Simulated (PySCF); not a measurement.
## Vertical excitation energies

cis-azobenzene, C12H10N2.
Cartesian coordinates in Å at the PBE0-D3(BJ)/def2-SVP level; atoms count from 1:
```xyz
24
C12H10N2 angstrom
C     -3.3009    0.5724    0.1999
C     -3.2964   -0.7735    0.5672
C     -2.2751   -1.6129    0.1335
C     -1.2206   -1.0934   -0.6247
N     -0.2515   -2.0170   -1.0977
N      0.9670   -1.8036   -1.0684
C      1.5539   -0.7008   -0.3934
C      2.5769   -0.0191   -1.0611
C      3.2431    1.0251   -0.4274
C      2.9322    1.3565    0.8917
C      1.9480    0.6392    1.5733
C      1.2508   -0.3819    0.9369
C     -1.2308    0.2537   -1.0099
C     -2.2757    1.0759   -0.6021
H     -4.1129    1.2267    0.5250
H     -4.1056   -1.1772    1.1802
H     -2.2696   -2.6774    0.3776
H      2.8281   -0.3199   -2.0804
H      4.0243    1.5721   -0.9605
H      3.4689    2.1636    1.3952
H      1.7173    0.8804    2.6136
H      0.4774   -0.9397    1.4675
H     -0.4252    0.6478   -1.6318
H     -2.2871    2.1240   -0.9104
```

Method: TDDFT PBE0/def2-SVPD, vertical, gas phase, core orbitals frozen in the response (PySCF).

| state | E (eV) | E (hartree) | f | \|μ\| (D) | symmetry | main configurations (H = HOMO, L = LUMO) |
| --- | --- | --- | --- | --- | --- | --- |
| S1 | 2.51 | 0.0923 | 0.032 | 1.83 | B | H→L (91%) |
| S2 | 4.21 | 0.1549 | 0.078 | 2.20 | B | H-1→L (84%), H→L+1 (8%) |
| S3 | 4.34 | 0.1595 | 0.0098 | 0.77 | A | H-2→L (87%) |
| S4 | 4.44 | 0.1632 | 0.039 | 1.52 | B | H→L+1 (55%), H-3→L (40%) |
| S5 | 4.55 | 0.1674 | 0.0001 | 0.05 | – | H-4→L (52%), H→L+2 (39%) |
| S6 | 4.69 | 0.1722 | 0.135 | 2.76 | B | H-3→L (50%), H→L+1 (34%), H-1→L (9%) |
| S7 | 4.93 | 0.1812 | 0.041 | 1.49 | A | H→L+2 (45%), H-4→L (39%), H→L+3 (9%) |
| S8 | 5.06 | 0.1859 | 0.043 | 1.49 | A | H→L+3 (79%), H→L+2 (8%) |
| S9 | 5.38 | 0.1979 | 0.029 | 1.19 | B | H→L+4 (92%) |
| S10 | 5.73 | 0.2108 | 0.024 | 1.05 | B | H-1→L+1 (45%), H-2→L+2 (28%), H-3→L+1 (12%) |

Triplets, Tamm–Dancoff:

```
state  E (eV)  λ (nm)  main configurations (H = HOMO, L = LUMO)
   T1    1.62   767.5                                 H→L (86%)
   T2    3.34   371.4                  H-1→L (39%), H-3→L (34%)
   T3    3.52   352.7                  H-2→L (59%), H-4→L (13%)
   T4    4.00   310.3     H→L+1 (34%), H-1→L (32%), H-3→L (24%)
```

The lowest singlet lies at 2.51 eV (494 nm, visible) and is of moderate strength; its leading configuration is HOMO→LUMO (91%). The most intense listed level is S6 at 4.69 eV (265 nm, f = 0.135), 2.17 eV above S1. Löwdin shares by element: HOMO nitrogen 50%, carbon 17% or more (atoms not listed hold the other 33%); LUMO nitrogen 54%, carbon 10% or more (atoms not listed hold the other 36%). The listed states span 3.22 eV, and the widest gap between neighbours is 1.70 eV (S1 to S2). The oscillator strengths of these states sum to 0.431; summed over the whole spectrum of an exact calculation they would give the number of electrons, 96 (Thomas–Reiche–Kuhn). Of the 10 states listed, 8 reach f = 0.01 and 1 stays under 0.0005. S1 lies in the visible range (380 to 750 nm), at 494 nm, f = 0.032; light of that wavelength is blue-green, and its complementary colour is red. Symmetry labels in C2 follow from the direction of the transition dipole and are given only for states with f of 0.002 or more. Only the lowest 10 singlets were computed, as vertical energies without vibronic structure.

Hardware: an Intel Xeon Platinum 8488C with 2 threads, shared host. Cost: 95 s wall, 3.5 min CPU, 2.0 GiB resident at most.

One conformer stands for the species.
